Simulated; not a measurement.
Reaction (formal exchange of groups at the In–N bond): `[CH3][In]([NH2])[Cl]` + `C#N` → `[CH3][In]([Cl])[C]#N` + NH₃

Computed with an electronic-structure code on PBE0-D4/def2-TZVP structures; ΔE is electronic, products minus reactants. CCSD(T)/CBS adds triple-zeta CCSD(T) − MP2 to the extrapolated MP2 energy (def2 sets, frozen cores). This one scheme is used for every species. DFT in def2-TZVPP. Elements past krypton have def2 core potentials. For In outer-core shells are correlated without core-valence functions, which leaves a few kJ/mol of doubt a bond. Each species was taken in one conformer, which may not be the lowest.

```csv
level,ΔE (eV)
B97M-V,-0.30
ωB97M-V,-0.29
r2SCANh,-0.27
LC-ωPBE,-0.27
HF/def2-SVP,-0.41
HF/def2-TZVPP,-0.39
SCS-MP2/def2-TZVPP,-0.29
HF/CBS(def2),-0.39
```

What does CCSD(T)/CBS give? (Estimate.)

The calculation gave: -0.24 eV. The listed levels differ from it by -0.06, -0.05, -0.03, -0.03, -0.17, -0.15, -0.05, -0.15 eV.

Largest T1 diagnostic among the species: 0.014.

From PBE to PBE0 (25 % exact exchange), in def2-TZVPP and without D4, ΔE moves by −0.05 eV. Leaving LDA and LC-ωPBE aside and taking each functional with its dispersion term where it has one, the values, not all of them listed here, spread over 0.09 eV, from BHLYP-D4 to BLYP-D4. LDA lies +0.08 eV from PBE without D4.

CCSD(T)/CBS has its own doubt, a few kJ/mol and more with outer-core shells, so smaller differences from it don't rank the levels.

Wall-clock times of runs on species here (3 to 9 atoms): BLYP-D4/def2-TZVPP single point (4 runs), 0.3 to 2.9 s each on 2 to 4 threads; PBE0-D4/def2-TZVP vibrational analysis (4 runs), 3.6 s to 2 min each on 2 to 4 threads, plus one NVIDIA H100 GPU for one of the runs. The processor was AMD EPYC 7R13 (where recorded). Some hosts and some GPUs were shared, so the times are rough. The program was a development build.
